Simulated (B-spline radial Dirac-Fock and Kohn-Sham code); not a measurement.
Binding energies of Pu³¹⁺

System: the Pu³¹⁺ ion, configuration 1s2 2s2 2p6 3s2 3p6 3d10 4s2 4p6 4d10 4f14 5s2 5p1; nuclear rms radius 5.8948 fm (A = 244).

The run's input, task.json:

```json
{"items": [{
  "Z": 94,
  "q": 31,
  "cfg": [[1, 0, 2], [2, 0, 2], [2, 1, 6], [3, 0, 2], [3, 1, 6], [3, 2, 10], [4, 0, 2], [4, 1, 6], [4, 2, 10], [4, 3, 14], [5, 0, 2], [5, 1, 1]],
  "A": 244,
  "rrms": 5.8948,
  "do": ["binding"]
}]}
```

Command: `python xray_run.py task.json out`

Calculated with an atomic code on a B-spline grid, using relaxed Dirac-Fock hole states (ΔSCF) with Breit and QED corrections and a finite nucleus. Electron correlation is not included. Energies are counted from the vacuum level.

All terms are in eV, carry their sign (relaxation lowers the binding energy) and add up to the binding energy; ⟨r⟩ is the mean radius of the orbital in the initial state.

```tsv
subshell	−ε (Koopmans)	relaxation	Gaunt	retardation	QED	binding energy	⟨r⟩ (bohr)
1s	123617.3	-89.67	-572.39	55.31	-276.73	122733.8	0.013
2s	24209.9	-47.84	-70.69	5.56	-46.47	24050.5	0.055
2p1/2	23371.9	-53.65	-118.84	11.16	-4.13	23206.4	0.044
2p3/2	19102.8	-47.35	-74.62	17.96	-6.19	18992.6	0.055
3s	6898.5	-21.80	-14.61	1.21	-10.97	6852.4	0.142
3p1/2	6517.6	-23.35	-24.25	1.91	-1.32	6470.6	0.133
3p3/2	5515.6	-20.08	-14.89	3.76	-1.70	5482.7	0.152
3d3/2	4920.9	-23.55	-11.20	1.17	0.73	4888.1	0.131
3d5/2	4721.2	-22.47	-8.04	1.27	0.23	4692.2	0.137
4s	2454.7	-5.22	-3.89	0.37	-2.99	2443.0	0.307
4p1/2	2279.4	-5.45	-6.26	0.52	-0.31	2267.9	0.305
4p3/2	2007.3	-4.15	-3.67	1.00	-0.42	2000.0	0.339
4d3/2	1729.9	-4.52	-2.37	0.25	0.21	1723.5	0.333
4d5/2	1679.2	-4.13	-1.59	0.29	0.08	1673.8	0.343
4f5/2	1316.3	-4.95	-0.54	0.01	0.19	1311.0	0.325
4f7/2	1302.8	-4.73	-0.18	0.02	0.14	1298.0	0.330
5s	1133.9	-0.54	-1.28	0.13	-0.94	1131.2	0.593
5p	1009.7	-0.41	-1.45	0.28	-0.12	1008.1	0.656
```

For the deepest level, K (1s), the Breit terms make up -0.421 % of the binding energy, QED -0.225 % and orbital relaxation -0.073 %.

Going to the tabulated ground configuration of the next ion removes an electron from O2,3 (5p), computed at 1008.1 eV. NIST lists 1070 ± 50 eV as the ionisation energy of this species (theoretical), +61.95 eV from the computed value. Where a p, d or f shell is open in either ion the computed value averages over both j values and all terms, while the table refers to the lowest levels; that difference holds spin-orbit splitting (largest in heavy or highly charged ions), term energies where several electrons share open shells, and correlation, and it can reach 10 % or more.
